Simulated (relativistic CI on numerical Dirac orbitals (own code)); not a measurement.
# Pa⁴⁺: resonant inelastic scattering at the N4,5 edge

Computed with this model: Dirac-Coulomb-Breit CI, separate exchange-only KLI orbitals for each configuration, QED by a radiative potential, valence Slater integrals scaled by 0.8, Kramers-Heisenberg scattering through one core-hole configuration in a parametric crystal field; configurations [Rn] 5f → [Kr] 4d9 4f14 5s2 5p6 5d10 5f2 6s2 6p6; 10 K; core-hole width 4.5 eV; summed over polarisations. Incident energies are the highest absorption maxima for each field (at most a few, so the weaker spin-orbit partner edge can be absent), on the computed scale of the free ion. Intensities are in per cent of the strongest line above 0.02 eV; levels within 1 cm⁻¹ are merged; final levels count from the ground level, the first row holds all elastic scattering, lines under 0.4 are left out and each table stops after 24 rows. The scale of the Slater integrals is a model choice and moves the terms in proportion.

Field parameters in Wybourne normalisation; cubic f-shell fields have B⁴₄ = √(5/14) B⁴₀ and B⁶₄ = −√(7/2) B⁶₀. The field is a parameter set, without covalency.

S is read from ⟨S²⟩ = S(S + 1).

D3h, B20 = 1280, B40 = 720, B60 = -2310, B66 = -580 cm⁻¹:

```csv
Final level (eV),Degeneracy,S,712.7 eV,751.6 eV
0.000,2,0.50,8114.8,1842.2
0.034,2,0.50,49.8,100.0
0.084,2,0.50,23.2,32.6
0.674,2,0.50,26.1,4.3
0.694,2,0.50,21.9,3.7
0.759,2,0.50,2.9,0.4
0.777,2,0.50,7.2,0.6
```

Oh, B40 = 1890, B60 = 1060 cm⁻¹:

```csv
Final level (eV),Degeneracy,Irrep,S,712.7 eV,751.6 eV
0.000,2,Γ7,0.50,3277.2,702.6
0.061,4,Γ8,0.50,45.6,100.0
0.693,2,Γ7,0.50,3.8,1.5
0.717,4,Γ8,0.50,13.9,2.3
0.801,2,Γ6,0.50,6.7,0.2
```

For the first field the strongest loss at the lowest incident energy is the level at 0.03 eV (S = 0.50, against 0.50 in the thermal ground state).
